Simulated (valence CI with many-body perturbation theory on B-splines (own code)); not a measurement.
# Rf39+: calculated level list

Method: relativistic CI+MBPT: five valence electrons over a frozen Dirac-Fock core [Kr] 4d10 4f14, radial functions for each j: 11 s, 11 p, 10 d, 8 f, 5 g, 2 h, with the one-electron correlation potential Σ1 (screened to all orders), the two-electron term Σ2, the three-electron term Σ3, Breit, model QED; selected single and double excitations, second order for the rest, scaled by the run's own slope (own B-spline code, finite nucleus).

The last digits are not significant, and no measured levels were compared; by estimate large intervals hold to a few tenths of a per cent, small ones and those within an open d or f shell to about a per cent. The list stops below the first excitations out of the core. The start configuration was taken from a lighter ion of the sequence.

Levels 1 to 9 of 9, with energies above the lowest level, (5s^2 5p1/2^2 5p3/2) J=3/2. "Leading %" is the weight of the configuration and term that name the level; weights of strongly mixed levels are sums over their largest components and can fall short. In the jj column 3d3/2^4 stands for four electrons in 3d with j = 3/2. Lifetimes count E1, E2, E3, M1 and M2 decay at the calculated energies, and are blank where another channel may lead or the interval is too uncertain; long ones can be off by a factor of two.

```tsv
No.	Configuration	Term	J	E (cm⁻¹)	Leading %	Lifetime	Leading jj
1	5s2 5p3	2P°	3/2	0	49		5s^2 5p1/2^2 5p3/2 (100 %)
2	5s2 5p2 5d	2D	3/2	1153600	42	24.9 ps	5s^2 5p1/2^2 5d3/2 (99 %)
3	5s2 5p3	4S°	3/2	1256600	55	28.1 ns	5s^2 5p1/2 5p3/2^2 (99 %)
4	5s2 5p3	2D°	5/2	1288800	99	67.9 ns	5s^2 5p1/2 5p3/2^2 (99 %)
5	5s2 5p3	2P°	1/2	1332000	99	38.5 ns	5s^2 5p1/2 5p3/2^2 (99 %)
6	5s2 5p2 5d	2D	5/2	1423100	34	2.00 ps	5s^2 5p1/2^2 5d5/2 (99 %)
7	5s 5p4	4P	5/2	2014300	68	2.56 ps	5s 5p1/2^2 5p3/2^2 (97 %)
8	5s 5p4	2S	1/2	2107300	62	1.17 ps	5s 5p1/2^2 5p3/2^2 (96 %)
9	5s 5p4	2P	3/2	2114800	47	574 fs	5s 5p1/2^2 5p3/2^2 (94 %)
```

The ionisation energy to 5s2 5p2 3P_0 of the next ion comes out as 1458.1 eV. All 9 levels together are meant to be complete up to 2342800 cm⁻¹.

Timing: the run behind this took 2.4 min on one thread of Arm Neoverse V1. The host was shared with other jobs, which can slow a run.
